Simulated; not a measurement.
Es+, 98 electrons, occupied as [Rn] 5f11 7s(up 1, down 0) (the NIST ground configuration).

Method: scalar-relativistic Kohn-Sham, PBE, spin-polarised, spherical densities, point nucleus; open shells are filled with parallel spins first (spin-orbit coupling, left out, can overturn this in heavy ions); computed with a radial shooting solver on a logarithmic mesh with Libxc functionals.

Energy parts (eV):
| part | energy |
|---|---|
| total | -920584.00 |
| kinetic | 1124712.28 |
| electron-nucleus | -2368826.81 |
| Hartree | 338236.78 |
| exchange-correlation | -14706.24 |

Orbitals (lengths in bohr, moments of r in powers of bohr; <r^-3> diverges for s and p1/2; r(max) is where P^2 peaks):
| orbital | occ. | eigenvalue (eV) | r(max) | <r^-3> |
|---|---|---|---|---|
| 1s up | 1 | -139382.6 | 0.007034 | - |
| 1s down | 1 | -139382.6 | 0.007034 | - |
| 2s up | 1 | -26825.89 | 0.04287 | - |
| 2s down | 1 | -26825.87 | 0.04287 | - |
| 2p up | 3 | -21607.42 | 0.03757 | 65430 |
| 2p down | 3 | -21607.40 | 0.03757 | 65430 |
| 3s up | 1 | -6932.193 | 0.1221 | - |
| 3s down | 1 | -6931.792 | 0.1221 | - |
| 3p up | 3 | -5509.835 | 0.1269 | 16340 |
| 3p down | 3 | -5509.407 | 0.1269 | 16340 |
| 3d up | 5 | -4424.818 | 0.1042 | 1685 |
| 3d down | 5 | -4424.480 | 0.1042 | 1685 |
| 4s up | 1 | -1843.615 | 0.2709 | - |
| 4s down | 1 | -1843.357 | 0.2709 | - |
| 4p up | 3 | -1381.112 | 0.2936 | 4468 |
| 4p down | 3 | -1380.899 | 0.2936 | 4467 |
| 4d up | 5 | -967.8542 | 0.2961 | 426.0 |
| 4d down | 5 | -967.6147 | 0.2961 | 425.9 |
| 4f up | 7 | -547.3005 | 0.2536 | 97.98 |
| 4f down | 7 | -546.9168 | 0.2536 | 97.97 |
| 5s up | 1 | -426.8084 | 0.5526 | - |
| 5s down | 1 | -425.6107 | 0.5523 | - |
| 5p up | 3 | -279.4389 | 0.6191 | 1140 |
| 5p down | 3 | -277.9013 | 0.6185 | 1145 |
| 5d up | 5 | -138.9370 | 0.6910 | 90.97 |
| 5d down | 5 | -137.1416 | 0.6901 | 91.36 |
| 6s up | 1 | -65.6258 | 1.161 | - |
| 6s down | 1 | -64.0050 | 1.163 | - |
| 6p up | 3 | -31.8083 | 1.418 | 168.1 |
| 6p down | 3 | -30.5578 | 1.424 | 164.9 |
| 5f up | 7 | -12.0059 | 0.8473 | 10.51 |
| 5f down | 4 | -10.2497 | 0.8468 | 10.39 |
| 7s up | 1 | -9.8452 | 3.046 | - |
| 7s down | 0 | -8.8501 | 3.064 | - |

The highest occupied level is 7s up at -9.845 eV. Summed over all electrons, <r^2> = 67.83 bohr^2, which gives a Langevin (diamagnetic) susceptibility term of -53.7 x 10^-6 cm^3/mol.

The calculation behind this took 0.63 s on one thread (processor not recorded).
